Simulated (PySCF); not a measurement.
An EPR property job and its printed output. Input:

```
{"job": {"kind": "epr", "basis": "pcH-1"}, "charge": 0, "multiplicity": 2}
O      1.557221     1.034325     0.201781
C      0.987148     0.011971    -0.035033
Ge    -0.947051    -0.037141    -0.597267
H      1.495874    -0.968093     0.009180
H     -1.587130     1.166139     0.133472
H     -1.502941    -1.205211     0.266291
```

Theory: UKS B3LYP, def2-TZVP with uncontracted s and p shells and three added tight s functions on Ge, pcH-1 on C H O, non-relativistic, mean-field spin-orbit, GIAO (PySCF 2.14.0). One conformer (not necessarily the lowest) at the GFN2-xTB geometry, without solvent, vibrations or thermal averaging. Scalar relativity, which matters for contact couplings of copper and heavier atoms, is left out. The geometry wasn't refined by DFT: couplings that depend on bond lengths, twists or pyramidal angles can differ widely from those at the functional's own minimum, by a factor of two or more for some ions and for spin on atoms past the first row.

Output of the driver script. The program numbers atoms from 0.

```
UKS, coarse grid
  cycle   1  E = -2191.95223891  |g| = 1.42e+00
  cycle   2  E = -2190.67587799  |g| = 1.87e+00
  cycle   3  E = -2191.74248501  |g| = 9.64e-01
  cycle   4  E = -2192.12457186  |g| = 1.63e-01
  cycle   5  E = -2192.12873363  |g| = 8.95e-02
  cycle   6  E = -2192.13170213  |g| = 2.29e-02
  cycle   7  E = -2192.13205315  |g| = 1.04e-02
  cycle   8  E = -2192.13211661  |g| = 2.48e-03
  cycle   9  E = -2192.13212520  |g| = 9.73e-04
UKS, final grid
  cycle   1  E = -2192.13213175  |g| = 1.29e-03
  cycle   2  E = -2192.13212885  |g| = 3.08e-03
  cycle   3  E = -2192.13213269  |g| = 2.95e-04
  cycle   4  E = -2192.13213274  |g| = 1.22e-04
  cycle   5  E = -2192.13213278  |g| = 8.01e-05
  cycle   6  E = -2192.13213279  |g| = 1.98e-05
E = -2192.13213279 Eh   <S^2> = 0.7613 (exact 0.7500)
g shifts (ppm)      1          2          3
  rmc          -175       -175       -175
  gc             14         14         13
  oz_so          84       5319      20084
  total         -73       5159      19927
hyperfine (MHz)  atom isotope    a_iso     a_fc   dipolar eigenvalues
    0   17O     -11.78     -13.12    -70.48     27.15     43.33
    1   13C      45.33      45.76    -16.40     -6.97     23.38
    2  73Ge    -157.01    -159.19    -59.54     28.66     30.88
    3    1H      83.66      83.77     -4.88     -0.42      5.30
    4    1H      57.67      57.48     -6.90      0.23      6.67
    5    1H      33.05      32.84     -7.36      1.18      6.18
```

|g| in the SCF lines is the orbital gradient. In the g block, columns 1 to 3 are the principal axes in rising order; rmc is the relativistic mass correction, gc the gauge correction and oz_so the orbital-Zeeman/spin–orbit term. a_fc is the Fermi-contact part of a_iso, the rest being spin–orbit.

(1) Is the state sound, as far as the log shows?

(2) What are the principal g values and g_iso?

(3) Which couplings shape the isotropic spectrum at natural abundance (0.05 mT or more)? Keep the log's numbering.

(4) How large is the spin–orbit part of a_iso for atom 2 (73Ge)?

Results:

(1) The SCF converged after 15 cycles in all, 9 of them on the coarse grid; no stability test was run. The unrestricted determinant has ⟨S²⟩ = 0.7613 (exact 0.7500), so spin contamination is small.

(2) Adding the total shifts to 2.002319 gives 2.00225, 2.00748, 2.02225; their mean shift is 8337 ppm, so g_iso = 2.01066.

(3) atom 3 (1H, I = 1/2): 83.7 MHz = 2.97 mT in magnitude, a 1:1 doublet; atoms 4, 5 (1H, I = 1/2): mean 45.4 MHz = 1.61 mT in magnitude, a 1:2:1 triplet. Together 6 lines to first order. Means are taken over nuclei equivalent by connectivity, which assumes that they swap fast. The 1H value of +45.4 MHz is a mean of couplings from 33.1 to 57.7 MHz in this one geometry, not an average over conformers.

(4) a_iso − a_fc = -157.01 − (-159.19) = +2.18 MHz.

The species is `O=[CH][GeH2]` [radical]. The run used 163 basis functions and 12 iterations of the response equations.
Labels such as C1 count atoms from 1, the log's own numbers from 0.

Run time: the PySCF run behind this (6 atoms in its input) took 64 s (wall time) on one thread (processor not recorded).
